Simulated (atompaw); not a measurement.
## How hard is this hydrogen PAW (atompaw) potential?

- Element: hydrogen (H)
- Generator: atompaw 4.2.0.5
- Type: PAW
- Functional: LDA (PW92)
- Relativity: scalar-relativistic
- Frozen core: none
- Valence charge: 1
- Reference configuration: 1s1
- Partial waves: 1s (bound): rc 0.70 bohr; 1s channel at 0.05 Ry: rc 0.70 bohr
- Local potential: troulliermartins scheme with l = 1 at 0 Ry, radius 0.70 bohr
- Core correction: none
- Augmentation charge: sinc compensation charge, radius 0.70 bohr; PAW radius 0.70 bohr; waves and projectors: custom rrkj gramschmidtortho

The pseudo-atom Hamiltonian at the reference potential is diagonalised in spherical Bessel functions j_l(qr) that vanish at 20 bohr, with q² up to the cutoff. All-electron valence levels (Ry): 1s -0.4669.

Task: How do the lowest levels (Ry) of each channel move with the cutoff, and are there ghosts?

Result:

```tsv
cutoff (Ry)	s #1	p #1	d #1	d #2	f #1	Σ f·Δε (mRy)
8	-0.4123	0.0304	0.0772	0.1860	0.1190	54.6
15	-0.4410	0.0304	0.0772	0.1860	0.1190	25.9
25	-0.4563	0.0303	0.0772	0.1860	0.1190	10.6
35	-0.4623	0.0303	0.0772	0.1860	0.1190	4.7
50	-0.4656	0.0303	0.0772	0.1860	0.1190	1.4
70	-0.4666	0.0303	0.0772	0.1860	0.1190	0.3
400	-0.4669	0.0303	0.0772	0.1860	0.1190	0.0
```

Result: no extra level below or beside the all-electron valence levels (s, p, d, f tested); 10 mRy is reached at 30 Ry and 1 mRy at 55 Ry.

Run time: the atompaw run behind this took 0.31 s of wall time on one thread (processor not recorded).
